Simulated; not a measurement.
Values are calculated unless marked as measured or tabulated.
Species: Pr+. Configuration: [Xe] 4f3 6s1 (the NIST ground configuration). Level of theory: scalar-relativistic Kohn-Sham, PBE, spin-polarised, spherical densities, finite nucleus; open shells are filled with parallel spins first (spin-orbit coupling, left out, can overturn this in heavy ions); Fermi nuclear charge, rms radius 4.8919 fm (a radial shooting solver on a logarithmic mesh with Libxc functionals).

Unscreened Slater integrals over Kohn-Sham orbitals (cm^-1). They are taken over the spin-up orbitals. Empty in this configuration: 5d.

integral    value
F0(4f,4f)  180610
F2(4f,4f)   81564
F4(4f,4f)   50389
F6(4f,4f)   36037
F0(4f,6s)   62839
G3(4f,6s)  3346.7
F0(4f,5p)  129490
F2(4f,5p)   49031
G2(4f,5p)   30497
G4(4f,5p)   22502
F0(4f,5s)  144720
G3(4f,5s)   32960
F0(4f,5d)   88207
F2(4f,5d)   23909
F4(4f,5d)   12316
G1(4f,5d)   15504
G3(4f,5d)   11050
G5(4f,5d)  8076.8
F0(6s,6s)   48977
F0(6s,5p)   60522
G1(6s,5p)  4864.1
F0(6s,5s)   61522
G0(6s,5s)  2636.6
F0(6s,5d)   55271
G2(6s,5d)   18318
F0(5p,5p)  112480
F2(5p,5p)   60494
F0(5p,5s)  120600
G1(5p,5s)   80423
F0(5p,5d)   83017
F2(5p,5d)   37465
G1(5p,5d)   42048
G3(5p,5d)   25732
F0(5s,5s)  131270
F0(5s,5d)   85824
G2(5s,5d)   25163
F0(5d,5d)   69052
F2(5d,5d)   34988
F4(5d,5d)   22736

Derived for the open shells (J is the average intra-shell exchange parameter used in DFT+U). 4f: F4/F2 = 0.618, F6/F2 = 0.442, J = (286 F2 + 195 F4 + 250 F6)/6435 = 6552 cm^-1.

The calculation behind this took 0.31 s (wall time) on one thread (processor not recorded).
